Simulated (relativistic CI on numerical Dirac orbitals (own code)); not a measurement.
**One change at a time: Db CIV**

Base calculation: Dirac-Coulomb-Breit CI, orbitals from a KLI potential per configuration, a model potential for QED, unscaled Slater integrals.

Configuration list: 1s², 1s2s, 1s2p, 1s3s, 1s3p, 1s3d, 1s4s, 1s4p, 1s4d, 1s4f, 1s5s, 1s5p, 1s5d, 1s5f, 1s5g, 1s6s, 1s6p, 1s6d, 2s². Levels of other configurations are missing.

The lowest level and the first level of each name with at least 55 % of one term (blank where a level has no safe partner in the second run):

```
    Level  Base (eV)  Shift (eV)
  1s² ¹S0          0           0
 1s2s ³S1     131594        +331
1s2p ³P°1     131710        +391
1s2p ³P°0     131917        +391
 1s2s ¹S0     131976        +331
1s2p ³P°2     140271        +396
1s2p ¹P°1     140344        +396
 1s3s ³S1     158723        +392
1s3p ³P°1     158747        +410
1s3p ³P°0     158799        +410
 1s3s ¹S0     158823        +392
1s3p ³P°2     161302        +411
 1s3d ³D2     161307        +416
 1s3d ³D1     161319        +416
```

At this charge energies of transitions that change n are usually good to better than 1 %, and those within a shell (Δn = 0) to a few per cent.

Q: One thing was changed in a second run, which moved the levels as shown. Which?
A. Breit term removed
B. QED terms removed
C. configuration mixing switched off
D. valence Slater integrals scaled by 0.9

A: B. QED terms removed. QED shifts follow the density of s (and p1/2) electrons at the nucleus, so configurations move by their count of such electrons; where none moves, the smaller shifts of p3/2 electrons and of j = l + 1/2 against j = l − 1/2 set the pattern.

LS names give the leading component of a level, which can be under half, so a name can repeat, a term be missing and a line seem to break the LS rules.

Time and hardware: of two timed runs behind this, the shorter took 0.29 s of wall time and the longer 2.5 s, on one thread of Arm Neoverse V2 (where recorded). Some hosts were shared with other jobs.
